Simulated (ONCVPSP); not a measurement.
Logarithmic derivatives: Hf (Z = 72), ONCV

```
Element                 : Hf
Generator               : ONCVPSP 4.0.1
Type                    : optimised norm-conserving Vanderbilt (ONCV)
Functional              : PBE
Relativity              : fully relativistic
Frozen core             : [Kr] 4d10 4f14
Valence charge          : 12
Reference configuration : 5s2 5p6 5d2 6s2
Partial waves           : 5s+6s: rc 2.05 bohr, ncon 4, nbas 7, qcut 6.8 1/bohr, 2 projectors; 5p: rc 2.10 bohr, ncon 3, nbas 7, qcut 7.6 1/bohr, 2 projectors, debl 2.8 Ha; 5d: rc 2.25 bohr, ncon 3, nbas 7, qcut 5.1 1/bohr, 2 projectors, debl 1.2 Ha
Local potential         : polynomial inside 1.35 bohr (lpopt 5, dvloc0 -1 Ha)
Core correction         : Teter function, fcfact 4.25, rcfact 1.55
```

Open shells are filled in proportion to 2j + 1.

The phase is arctan(r·R′/R) of the radial function R(r), unwrapped; energies in Ha, scanned from -4 to 5 Ha. A pole is an energy at which the radial function vanishes at the test radius. The pseudo phase is shifted by a multiple of π to meet the all-electron one at the reference energy, and phase errors are pseudo minus all-electron; the curves can meet again beyond the range given. Levels narrower than the energy grid can be missing from the lists of poles.

Task: For each channel, where are the poles, and over which energies does the pseudopotential scatter like the atom?

Result:

```json
{"channel": "s", "radius (bohr)": "2.08", "reference energy (Ha)": "-0.19", "poles, all-electron": "-2.31, 3.55", "poles, pseudo": "-2.31, 3.32, 4.81", "unbroken range about the reference energy with phases within 0.05 rad": "below 3.8", "phase error 1 Ha above the reference energy (rad)": "-0.002"}
{"channel": "p3/2", "radius (bohr)": "2.13", "reference energy (Ha)": "-1.23", "poles, all-electron": "-0.90, 4.62", "poles, pseudo": "-0.90, 4.54", "unbroken range about the reference energy with phases within 0.05 rad": "the whole range", "phase error 1 Ha above the reference energy (rad)": "-0.000"}
{"channel": "p1/2", "radius (bohr)": "2.13", "reference energy (Ha)": "-1.51", "poles, all-electron": "-1.28, 4.11", "poles, pseudo": "-1.28, 4.06", "unbroken range about the reference energy with phases within 0.05 rad": "the whole range", "phase error 1 Ha above the reference energy (rad)": "-0.000"}
{"channel": "d5/2", "radius (bohr)": "2.29", "reference energy (Ha)": "-0.09", "poles, all-electron": "0.65", "poles, pseudo": "0.65, 4.66", "unbroken range about the reference energy with phases within 0.05 rad": "below 4.7", "phase error 1 Ha above the reference energy (rad)": "-0.000"}
{"channel": "d3/2", "radius (bohr)": "2.29", "reference energy (Ha)": "-0.11", "poles, all-electron": "0.58", "poles, pseudo": "0.58", "unbroken range about the reference energy with phases within 0.05 rad": "the whole range", "phase error 1 Ha above the reference energy (rad)": "+0.000"}
```

Phases in the p3/2 channel:

```json
{"E (Ha)": "-3.98", "all-electron": "1.339", "pseudo": "1.339"}
{"E (Ha)": "-3.50", "all-electron": "1.311", "pseudo": "1.311"}
{"E (Ha)": "-3.02", "all-electron": "1.269", "pseudo": "1.269"}
{"E (Ha)": "-2.54", "all-electron": "1.196", "pseudo": "1.195"}
{"E (Ha)": "-2.06", "all-electron": "1.013", "pseudo": "1.013"}
{"E (Ha)": "-1.58", "all-electron": "-0.080", "pseudo": "-0.081"}
{"E (Ha)": "-1.10", "all-electron": "-1.439", "pseudo": "-1.439"}
{"E (Ha)": "-0.62", "all-electron": "-1.678", "pseudo": "-1.678"}
{"E (Ha)": "-0.14", "all-electron": "-1.817", "pseudo": "-1.818"}
{"E (Ha)": "0.34", "all-electron": "-1.990", "pseudo": "-1.990"}
{"E (Ha)": "0.82", "all-electron": "-2.356", "pseudo": "-2.356"}
{"E (Ha)": "1.30", "all-electron": "-3.322", "pseudo": "-3.322"}
{"E (Ha)": "1.78", "all-electron": "-4.120", "pseudo": "-4.120"}
{"E (Ha)": "2.26", "all-electron": "-4.397", "pseudo": "-4.398"}
{"E (Ha)": "2.74", "all-electron": "-4.522", "pseudo": "-4.523"}
{"E (Ha)": "3.22", "all-electron": "-4.595", "pseudo": "-4.596"}
{"E (Ha)": "3.70", "all-electron": "-4.644", "pseudo": "-4.646"}
{"E (Ha)": "4.18", "all-electron": "-4.683", "pseudo": "-4.686"}
{"E (Ha)": "4.66", "all-electron": "-4.715", "pseudo": "-4.721"}
```

Time and hardware: the ONCVPSP run behind this took 8.2 s (wall time) on one thread (processor not recorded).
